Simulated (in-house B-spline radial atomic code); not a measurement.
The outermost shell (largest non-relativistic mean radius) with and without relativity; Dirac values are averaged over j. Computed with an all-electron radial atomic-structure program (B-spline basis): non-relativistic Hartree-Fock and Dirac-Hartree-Fock, averages of the configuration (point nuclei without relativity, finite nuclei with it).

| ion | configuration | outermost shell | radius non-relativistic (bohr) | radius Dirac (bohr) | radius change (%) | level non-relativistic (eV) | level Dirac (eV) | spin-orbit splitting (eV) |
| --- | --- | --- | --- | --- | --- | --- | --- | --- |
| Si3+ | [Ne] 3s1 | 3s | 1.8702 | 1.8661 | -0.21648 | -44.666 | -44.759 | - |
| S3+ | [Ne] 3s2 3p1 | 3p | 1.6747 | 1.6739 | -0.051962 | -46.714 | -46.713 | 0.12501 |
| Sc3+ | [Ne] 3s2 3p6 | 3p | 1.136 | 1.1344 | -0.14478 | -73.595 | -73.629 | 0.57797 |
| Tc3+ | [Kr] 4d4 | 4d | 1.5015 | 1.5144 | 0.85594 | -42.085 | -41.534 | 0.32498 |
| Rh3+ | [Kr] 4d6 | 4d | 1.352 | 1.3625 | 0.77906 | -47.210 | -46.591 | 0.49129 |
| Pd3+ | [Kr] 4d7 | 4d | 1.2894 | 1.2991 | 0.74854 | -49.753 | -49.095 | 0.59099 |
| Re3+ | [Xe] 4f14 5d4 | 5d | 1.6447 | 1.6718 | 1.6452 | -39.988 | -38.76 | 0.99799 |
| Cf3+ | [Rn] 5f9 | 6p | 1.7065 | 1.5882 | -6.9278 | -53.903 | -59.153 | 15.262 |

Cost: 16 timed runs behind this needed 0.03 to 1.9 s of wall time each (median 0.45 s), on one thread (processor not recorded).
